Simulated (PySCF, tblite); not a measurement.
C7H17OP.
Geometry (GFN2-xTB, Å), atoms numbered from 1 in this order:
```xyz
26
C7H17OP angstrom
C      3.915    0.522   -0.786
C      2.764   -0.138   -0.036
C      1.408    0.309   -0.577
C      0.254   -0.349    0.172
P     -1.407    0.075   -0.562
C     -2.494   -0.783    0.684
C     -2.618   -2.277    0.419
C     -1.591    1.800    0.161
O     -2.910    2.266    0.016
H      3.859    1.605   -0.693
H      3.876    0.268   -1.842
H      4.871    0.193   -0.388
H      2.849   -1.224   -0.127
H      2.831    0.112    1.026
H      1.339    0.055   -1.637
H      1.330    1.396   -0.492
H      0.272   -0.071    1.231
H      0.358   -1.436    0.104
H     -3.478   -0.310    0.610
H     -2.107   -0.600    1.692
H     -1.658   -2.775    0.535
H     -3.322   -2.728    1.116
H     -2.974   -2.456   -0.594
H     -1.385    1.791    1.236
H     -0.878    2.478   -0.329
H     -3.125    2.299   -0.923
```

Computed with PBE0/pcSseg-1 in PySCF (dipole) on a GFN2-xTB geometry, gas phase.

Masses are those of the commonest isotopes; rigid-rotor values at the optimised geometry. The values belong to one conformer with, in the numbering `[CH3:1][CH2:2][CH2:3][CH2:4][P:5]([CH2:6][CH3:7])[CH2:8][OH:9]`, C1–C2–C3–C4 180°, C2–C3–C4–P5 -175°, C3–C4–P5–C6 -176°, C4–P5–C6–C7 -81°, C4–P5–C8–O9 -167°.

Q: Give the principal moments of inertia and the rotational constants in GHz.

A: Ia = 272.00, Ib = 821.15, Ic = 1029.92 u·Å²; 505379 MHz·u·Å²/I gives 1858, 615.5 and 490.7 MHz, that is A = 1.8580, B = 0.6155, C = 0.4907 GHz.

Q: Classify the top.

A: An asymmetric top: κ = (2 × 615.5 − 1858 − 490.7)/(1858 − 490.7) = -0.82.

Q: Is it planar, by Δ = Ic − Ia − Ib?

A: Not planar: Δ = Ic − Ia − Ib = -63.23 u·Å². For a rigid frame Δ = −2 Σ m c², so Σ m c² = 31.62 u·Å² lies off the ab plane: 14.06 from hydrogen and 17.56 from heavier atoms. The atom farthest from that plane is 1.49 Å away.

Q: Give the other two planar moments, Paa and Pbb, and the rms extents of the mass along the axes.

A: Paa = Σ m a² = (Ib + Ic − Ia)/2 = 789.54 and Pbb = Σ m b² = (Ia + Ic − Ib)/2 = 240.39 u·Å². With the mass M = 148.10 u, the rms extents √(P/M) along a, b and c are 2.31, 1.27, 0.46 Å.

Q: Which lines would a microwave search look for?

A: The dipole components are |μa| = 1.25 D, |μb| = 0.44 D, |μc| = 0.11 D. Intensities carry the squares of the components, which stand as 1.00 : 0.13 : 0.01 (a : b : c). Some lines, for components of 0.1 D or more:

| type | branch | J(Ka,Kc) | MHz | lower level (cm⁻¹) |
| --- | --- | --- | --- | --- |
| a | Q | 3(1,2) ← 3(1,3) | 748 | 0.252 |
| c | Q | 1(1,1) ← 1(0,1) | 1243 | 0.037 |
| b | Q | 3(1,2) ← 3(0,3) | 1718 | 0.220 |
| a | R | 3(1,3) ← 2(1,2) | 3126 | 0.148 |
| b | Q | 5(2,3) ← 5(1,4) | 3318 | 0.626 |
| b | R | 2(1,2) ← 1(0,1) | 3330 | 0.037 |
| c | R | 2(1,1) ← 1(0,1) | 3704 | 0.037 |
| a | R | 4(3,2) ← 3(3,1) | 4441 | 0.613 |
| b | R | 5(0,5) ← 4(1,4) | 4574 | 0.391 |
| a | R | 4(1,3) ← 3(1,2) | 4655 | 0.277 |
| b | Q | 5(2,4) ← 5(1,5) | 4881 | 0.564 |
| b | R | 4(1,4) ← 3(0,3) | 5128 | 0.220 |
| a | R | 5(1,5) ← 4(1,4) | 5184 | 0.391 |
| a | R | 5(4,2) ← 4(4,1) | 5551 | 1.066 |
| c | R | 2(2,0) ← 1(1,0) | 6074 | 0.083 |
| c | R | 4(1,3) ← 3(0,3) | 6373 | 0.220 |
| b | Q | 5(3,3) ← 5(2,4) | 6600 | 0.727 |
| b | R | 4(2,3) ← 3(1,2) | 7964 | 0.277 |
| b | R | 4(2,2) ← 3(1,3) | 8843 | 0.252 |
| b | Q | 5(4,2) ← 5(3,3) | 9112 | 0.947 |
| b | R | 5(2,3) ← 4(1,4) | 10362 | 0.391 |
| c | Q | 5(5,1) ← 5(4,1) | 11726 | 1.251 |
| b | Q | 5(5,1) ← 5(4,2) | 11726 | 1.251 |
| b | R | 5(3,3) ← 4(2,2) | 11980 | 0.547 |
| b | R | 5(3,2) ← 4(2,3) | 12122 | 0.543 |
| c | R | 5(4,1) ← 4(3,1) | 14667 | 0.762 |

Q: Estimate the classical rotational partition function at 50 K, 200 K and 298.15 K.

A: Point group C1, symmetry number σ = 1; q = (√π/σ)·√((kT/h)³/(ABC)), k/h = 20836.6 MHz/K: 79600 at 50 K, 637000 at 200 K, 1160000 at 298.15 K.

Its GFN2-xTB frequencies are all real (lowest 35 cm⁻¹). Constants of a rigid frame at the computed geometry: no zero-point averaging, no centrifugal distortion. A rigid rotor knows nothing of internal rotation, which can split or shift real lines.

The run took 61 s on Arm Neoverse V1, one thread, no GPU, on a shared host. This is the PBE0/pcSseg-1 job that gave the dipole, with the shieldings it also computed.
